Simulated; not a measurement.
The numbers below are computed, except where a source is named.
Q: Ionisation of the berkelium ion Bk+, [Rn] 5f9 7s1, to Bk2+, [Rn] 5f9, under several functionals. Scalar-relativistic Kohn-Sham, spin-polarised, spherical densities, point nucleus; open shells are filled with parallel spins first (spin-orbit coupling, left out, can overturn this in heavy ions); a radial shooting solver on a logarithmic mesh with Libxc functionals. Known Delta-SCF values: OLYP 12.147 eV. What does exchange-only LDA give, and what is its highest occupied eigenvalue?

A: 12.019 eV by Delta-SCF; the 5f eigenvalue is -7.037 eV. NIST: 11.9 eV (semi-empirical).

Time and hardware: 10 timed runs behind this needed 0.36 to 0.4 s of wall time each (median 0.37 s), on one thread (processor not recorded).
